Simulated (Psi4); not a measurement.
Someone meant to run TPSS/def2-TZVP (Psi4 1.11) on Cd, singlet (core potentials on Cd).

Here is a job for Psi4.
```
memory 2 GB

molecule {
0 1
Cd    0.00000000    0.00000000    0.00000000
}

set {
  basis def2-tzvp
  docc [25, 1]
}

energy('tpss')
print_variables()
```

It wrote (shortened):

```
   => Loading Basis Set <=

    Name: DEF2-TZVP
    Role: ORBITAL
    Keyword: BASIS

    !!!  WARNING: ECP capability is in beta. Please check occupations closely.  !!!

Traceback (most recent call last):
  File "psi4", line 375, in <module>
  File "<string>", line 22, in <module>
  File "site-packages/psi4/driver/driver.py", line 533, in energy
  File "site-packages/psi4/driver/procrouting/proc.py", line 2760, in run_scf
  File "site-packages/psi4/driver/procrouting/proc.py", line 1939, in scf_helper
  File "site-packages/psi4/driver/procrouting/proc.py", line 1438, in scf_wavefunction_factory

RuntimeError:
Fatal Error: Input DOCC array has the wrong dimensions
The most recent 5 function calls were:

psi::PsiException::PsiException(std::__cxx11::basic_string<char, std::char_traits<char>, std::allocator<char> >, char const*, int)

Printing out the relevant lines from the Psithon --> Python processed input file:
    Cd    0.00000000    0.00000000    0.00000000
    """)
    core.IO.set_default_namespace("")
    core.set_global_option("BASIS", "def2-tzvp")
    core.set_global_option("DOCC", [25, 1])
--> energy('tpss')
    print_variables()

!----------------------------------------------------------------------------------!
!                                                                                  !
! Fatal Error: Input DOCC array has the wrong dimensions                           !
! The most recent 5 function calls were:                                           !
! psi::PsiException::PsiException(std::__cxx11::basic_string<char,                 !
!     std::char_traits<char>, std::allocator<char> >, char const*, int)            !
!                                                                                  !
!----------------------------------------------------------------------------------!
```

**Question.** Why isn't this the intended calculation, and what should change?

**Answer.** docc doesn't fit the electrons and irreps. The program stops before any SCF cycle: `Fatal Error: Input DOCC array has the wrong dimensions`. Mend: drop docc.
```diff
   basis def2-tzvp
-  docc [25, 1]
 }
```
The mended run converges to -167.70963 Eh.
